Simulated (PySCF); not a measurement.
**Spin-rotation constants: SMILES N#C/C=C/C[N+]#CCS, [C₆H₇N₂S]+, charge +1**

Cartesian coordinates in Å; atom numbers follow the order of the lines, from 1:
```xyz
16

N    -3.227    2.743   -1.381
C    -2.825    1.968   -0.642
C    -2.313    1.027    0.281
C    -1.535    0.021   -0.107
C    -0.993   -1.013    0.846
N     0.389   -1.093    0.735
C     1.519   -1.029    0.506
C     2.871   -0.843    0.167
S     2.854    0.812   -0.686
H    -2.607    1.183    1.312
H    -1.270   -0.109   -1.147
H    -1.401   -2.005    0.611
H    -1.237   -0.769    1.885
H     3.543   -0.848    1.026
H     3.202   -1.586   -0.565
H     3.022    1.550    0.415
```

Total charge +1.

Method used: GIAO CAM-B3LYP/pcSseg-1 magnetisability, rotational g tensor and spin-rotation constants, non-relativistic, gas phase in PySCF. Geometry: GFN2-xTB.

For an ion the centre-of-mass motion in the field is neglected.

(1) Give the nuclear spin-rotation constants along the inertial axes (H = +C I·J) beside the isotropic shieldings.

## Answers

(1) Rotational constants 2.1171, 0.5897, 0.4724 GHz. A star marks the isotopologue with that one atom substituted, in its own axes.
| atom | isotope | Caa (kHz) | Cbb (kHz) | Ccc (kHz) | mean (kHz) | σ (ppm) |
| --- | --- | --- | --- | --- | --- | --- |
| N1 | 14N | 0.370 | 0.076 | 0.109 | 0.185 | -80.4 |
| N6 | 14N | 0.151 | 0.071 | 0.059 | 0.094 | 80.7 |
| H10 | 1H | -0.230 | -0.049 | 0.007 | -0.090 | 25.7 |
| H11 | 1H | -0.226 | -0.046 | 0.009 | -0.088 | 25.2 |
| H12 | 1H | -0.249 | -0.021 | -0.026 | -0.099 | 26.9 |
| H13 | 1H | -0.242 | -0.058 | -0.002 | -0.101 | 27.3 |
| H14 | 1H | -0.120 | -0.074 | -0.025 | -0.073 | 27.8 |
| H15 | 1H | -0.185 | -0.075 | -0.011 | -0.090 | 27.9 |
| H16 | 1H | -0.282 | -0.079 | 0.013 | -0.116 | 27.8 |
| C2 | 13C* | 0.607 | 0.101 | 0.198 | 0.302 | 67.1 |
| C3 | 13C* | 0.539 | 0.204 | 0.149 | 0.297 | 57.9 |
| C4 | 13C* | 0.589 | 0.215 | 0.164 | 0.323 | 42.5 |
| C5 | 13C* | 0.337 | 0.106 | 0.091 | 0.178 | 140.9 |
| C7 | 13C* | 0.168 | 0.221 | 0.204 | 0.198 | 62.6 |
| C8 | 13C* | 0.267 | 0.070 | 0.058 | 0.132 | 176.8 |
| S9 | 33S* | 0.557 | 0.102 | 0.153 | 0.271 | 501.6 |

For the geometry as given, no vibrational averaging.

Cost: the PySCF run behind this (16 atoms in its input) needed 59 s (wall time) on one thread of Arm Neoverse V1, with a peak memory of 1 GiB. The host was shared with other jobs, which can slow a run.
